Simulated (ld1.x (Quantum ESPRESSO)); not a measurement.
Logarithmic derivatives: nobelium (No), PAW

```json
{"Element": "No", "Generator": "ld1.x (Quantum ESPRESSO) 7.5", "Type": "PAW", "Functional": "PW91", "Relativity": "fully relativistic", "Frozen core": "[Xe] 4f14", "Valence charge": "34", "Reference configuration": "5d10 5f13.5 6s2 6p6 6d0.5 7s2 7p0", "Partial waves": "6s (bound): rcut 1.95, rcutus 2.20 bohr; 7s (bound): rcut 1.95, rcutus 2.20 bohr; 6p (bound): rcut 2.75, rcutus 2.90 bohr; 7p (bound, empty): rcut 2.75, rcutus 2.90 bohr; 5d (bound): rcut 0.95, rcutus 1.10 bohr; 6d (bound): rcut 0.95, rcutus 1.10 bohr; 5f (bound): rcut 0.85, rcutus 0.95 bohr; 5f channel at 1.6 Ry: rcut 0.85, rcutus 0.95 bohr", "Local potential": "all-electron potential smoothed inside 0.80 bohr (lloc = -1)", "Core correction": "a·sin(br)/r model core, default radius (core density twice the valence density)", "Augmentation charge": "PSQ, radius 0.95 bohr"}
```

Open shells are filled in proportion to 2j + 1 (rel_dist='average').

The phase is arctan(r·u′/u) with u = r·R(r), unwrapped; energies in Ry, scanned from -13 to 5 Ry. A pole is an energy at which the radial function vanishes at the test radius. The pseudo phase is shifted by a multiple of π to meet the all-electron one at the reference energy, and phase errors are pseudo minus all-electron; the curves can meet again beyond the range given. Levels narrower than the energy grid can be missing from the lists of poles.

```
channel  radius (bohr)  reference energy (Ry)  poles, all-electron       poles, pseudo  unbroken range about the reference energy with phases within 0.05 rad  phase error 1 Ry above the reference energy (rad)
   p1/2           3.14                  -0.12          -2.97, 2.29         -2.97, 1.89                                                              below 1.9                                             -0.024
   p3/2           3.14                  -0.07          -1.65, 3.33  -1.64, -1.10, 1.48                                                            -0.8 to 0.3                                             -0.836
   d3/2           3.14                  -0.09                 0.57                0.57                                                        the whole range                                             -0.000
   d5/2           3.14                  -0.06                 0.73                0.73                                                        the whole range                                             -0.000
   f5/2           3.14                  -0.71          -0.68, 3.35         -0.68, 3.35                                                        the whole range                                             +0.000
   f7/2           3.14                  -0.54          -0.51, 3.41         -0.51, 3.41                                                        the whole range                                             -0.000
```

The ghost test of this file was not conclusive.

Phases in the f5/2 channel:

```
E (Ry)  all-electron  pseudo
-13.00         1.484   1.484
-12.04         1.481   1.481
-11.08         1.478   1.478
-10.12         1.474   1.474
 -9.16         1.469   1.469
 -8.20         1.463   1.463
 -7.24         1.457   1.457
 -6.28         1.449   1.449
 -5.32         1.440   1.440
 -4.36         1.428   1.428
 -3.40         1.412   1.412
 -2.44         1.389   1.389
 -1.48         1.349   1.349
 -0.52        -1.802  -1.802
  0.44        -1.991  -1.991
  1.40        -3.074  -3.073
  2.36        -4.501  -4.501
  3.32        -4.709  -4.709
  4.28        -4.831  -4.832
```

Timing: the calculation behind this needed 6.4 s on one thread (processor not recorded).
